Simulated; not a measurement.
Stretching the Be1–Cl3 bond in BeClF (SMILES [F][Be][Cl]) (multiplicity 1 held, fragments rigid). Energies count from the point at 1.810 Å.
Geometry at that point (charge 0, multiplicity 1):
```xyz
3

Be     0.000     0.000    -0.613
F      0.000     0.000    -1.988
Cl     0.000     0.000     1.197
```

R- and RO- levels are restricted; in cc, def2 and unpolarised 6-31G sets they are followed outwards from rest. Unrestricted levels (U-) break spin symmetry where that is lower. Levels need not reach the same state.

Frozen-core correlation.

Run with an electronic-structure code. Values without a source in brackets are computed.

**Question.** One of these levels gives 123.60 kcal/mol for the energy at R = 5.792 Å. Name it.
A. R-HF/aug-cc-pV(D+d)Z
B. U-HF/aug-cc-pV(D+d)Z
C. R-CCSD(T)/aug-cc-pV(D+d)Z
D. U-SCS-MP2/aug-cc-pV(D+d)Z

**Answer.** D, U-SCS-MP2/aug-cc-pV(D+d)Z. The others give 177.07 (R-HF/aug-cc-pV(D+d)Z), 99.96 (U-HF/aug-cc-pV(D+d)Z), 61.43 (R-CCSD(T)/aug-cc-pV(D+d)Z). The R-CCSD(T) value is far too low because the perturbative triples on a closed-shell reference break down at this stretch: it is a failure of the method, not the bond's true energy.

Doubts at one or more of the structures used: a restricted determinant that unrestricted orbitals would lower (R-HF/aug-cc-pV(D+d)Z, R-CCSD(T)/aug-cc-pV(D+d)Z); a spin-contaminated determinant (U-HF/aug-cc-pV(D+d)Z, U-SCS-MP2/aug-cc-pV(D+d)Z); other coupled-cluster roots lie near (R-CCSD(T)/aug-cc-pV(D+d)Z); T1 above 0.05 (R-CCSD(T)/aug-cc-pV(D+d)Z).
